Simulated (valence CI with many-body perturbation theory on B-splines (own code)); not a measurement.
Mt⁷⁷⁺: calculated level list

Level of theory: valence CI with perturbative core correlation (CI+MBPT): four valence electrons over a frozen Dirac-Fock core [Ar] 3d10, radial functions for each j: 9 s, 9 p, 8 d, 6 f, 3 g, 1 h, with the one-electron correlation potential Σ1 (screened to all orders), the two-electron term Σ2, the three-electron term Σ3, Breit, model QED; selected single and double excitations, second order for the rest, scaled by the run's own slope (own B-spline code, finite nucleus).

The last digits are not significant, and no measured levels were compared; by estimate large intervals hold to a few tenths of a per cent, small ones and those within an open d or f shell to about a per cent.

Levels 1 to 33 of 33, with energies above the lowest level, (4s^2 4p1/2^2) J=0. "Leading %" is the weight of the configuration and term that name the level; weights of strongly mixed levels are sums over their largest components and can fall short, so below about 35 % the name and the second component can differ from the true leading terms, or belong to a minority configuration. In the jj column 3d3/2^4 stands for four electrons in 3d with j = 3/2.

| No. | Configuration | Term | J | E (Ry) | Leading % | g | Leading jj |
| --- | --- | --- | --- | --- | --- | --- | --- |
| 1 | 4s²4p² | ³P | 0 | 0.00 | 67 |  | 4s^2 4p1/2^2 (100 %) |
| 2 | 4s²4p² | ³P | 1 | 59.16 | 100 | 1.489 | 4s^2 4p1/2 4p3/2 (100 %) |
| 3 | 4s²4p² | ¹D | 2 | 59.65 | 66 | 1.154 | 4s^2 4p1/2 4p3/2 (100 %) |
| 4 | 4s4p³ | ³P° | 2 | 73.99 | 49 | 1.498 | 4s 4p1/2^2 4p3/2 (99 %) |
| 5 | 4s4p³ | ¹P° | 1 | 75.72 | 30 | 1.119 | 4s 4p1/2^2 4p3/2 (94 %) |
| 6 | 4s²4p4d | ³F° | 2 | 79.95 | 75 | 0.750 | 4s^2 4p1/2 4d3/2 (100 %) |
| 7 | 4s²4p4d | ³D° | 1 | 82.46 | 48 | 0.840 | 4s^2 4p1/2 4d3/2 (94 %) |
| 8 | 4s²4p4d | ³P° | 2 | 92.20 | 48 | 1.279 | 4s^2 4p1/2 4d5/2 (99 %) |
| 9 | 4s²4p4d | ³F° | 3 | 92.37 | 47 | 1.099 | 4s^2 4p1/2 4d5/2 (100 %) |
| 10 | 4s4p²4d | ³D | 1 | 94.94 | 48 | 0.471 | 4s 4p1/2^2 4d3/2 (100 %) |
| 11 | 4s4p²4d | ³D | 2 | 95.48 | 30 | 1.102 | 4s 4p1/2^2 4d3/2 (99 %) |
| 12 | 4s4p²4d | ³D | 3 | 106.86 | 38 | 1.326 | 4s 4p1/2^2 4d5/2 (98 %) |
| 13 | 4s4p²4d | ³D | 2 | 107.88 | 26 | 1.039 | 4s 4p1/2^2 4d5/2 (99 %) |
| 14 | 4s²4p4f | ³G | 3 | 114.06 | 73 | 0.812 | 4s^2 4p1/2 4f5/2 (100 %) |
| 15 | 4s²4p4f | ³F | 2 | 114.90 | 45 | 0.880 | 4s^2 4p1/2 4f5/2 (98 %) |
| 16 | 4s²4p4f | ³D | 3 | 118.11 | 53 | 1.193 | 4s^2 4p1/2 4f7/2 (99 %) |
| 17 | 4s²4p4f | ³G | 4 | 118.17 | 42 | 1.072 | 4s^2 4p1/2 4f7/2 (100 %) |
| 18 | 4s²4p² | ³P | 2 | 119.30 | 65 | 1.313 | 4s^2 4p3/2^2 (98 %) |
| 19 | 4s²4p² | ¹S | 0 | 120.41 | 67 |  | 4s^2 4p3/2^2 (99 %) |
| 20 | 4s4p²4f | ³F° | 2 | 129.09 | 46 | 0.648 | 4s 4p1/2^2 4f5/2 (99 %) |
| 21 | 4s4p²4f | ³F° | 3 | 129.31 | 29 | 1.050 | 4s 4p1/2^2 4f5/2 (98 %) |
| 22 | 4s4p³ | ³D° | 2 | 132.43 | 49 | 1.548 | 4s 4p1/2 4p3/2^2 (98 %) |
| 23 | 4s4p²4f | ³F° | 4 | 132.90 | 40 | 1.244 | 4s 4p1/2^2 4f7/2 (100 %) |
| 24 | 4s4p²4f | ³F° | 3 | 133.40 | 24 | 1.024 | 4s 4p1/2^2 4f7/2 (96 %) |
| 25 | 4s4p³ | ³D° | 3 | 133.69 | 94 | 1.303 | 4s 4p1/2 4p3/2^2 (94 %) |
| 26 | 4s4p³ | ³P° | 0 | 134.28 | 95 |  | 4s 4p1/2 4p3/2^2 (95 %) |
| 27 | 4s4p³ | ³P° | 1 | 135.37 | 37 | 1.302 | 4s 4p1/2 4p3/2^2 (95 %) |
| 28 | 4s4p³ | ¹D° | 2 | 135.45 | 71 | 1.082 | 4s 4p1/2 4p3/2^2 (92 %) |
| 29 | 4s4p³ | ³S° | 1 | 135.66 | 30 | 1.327 | 4s 4p1/2 4p3/2^2 (99 %) |
| 30 | 4s²4p4d | ³D° | 2 | 141.23 | 49 | 1.049 | 4s^2 4p3/2 4d3/2 (91 %) |
| 31 | 4s²4p4d | ³F° | 3 | 141.37 | 51 | 1.065 | 4s^2 4p3/2 4d3/2 (98 %) |
| 32 | 4s²4p4d | ³P° | 0 | 141.47 | 95 |  | 4s^2 4p3/2 4d3/2 (95 %) |
| 33 | 4s²4p4d | ³P° | 1 | 141.49 | 53 | 1.081 | 4s^2 4p3/2 4d3/2 (95 %) |

The ionisation energy to 4s²4p ²P°1/2 of the next ion comes out as 7037.6 eV (NIST: 7030 ± 120 eV (theoretical)). All 33 levels together are meant to be complete up to 147.03 Ry.

The run behind this needed 49 s of wall time on one thread of Arm Neoverse V1. The host was shared with other jobs, which can slow a run.
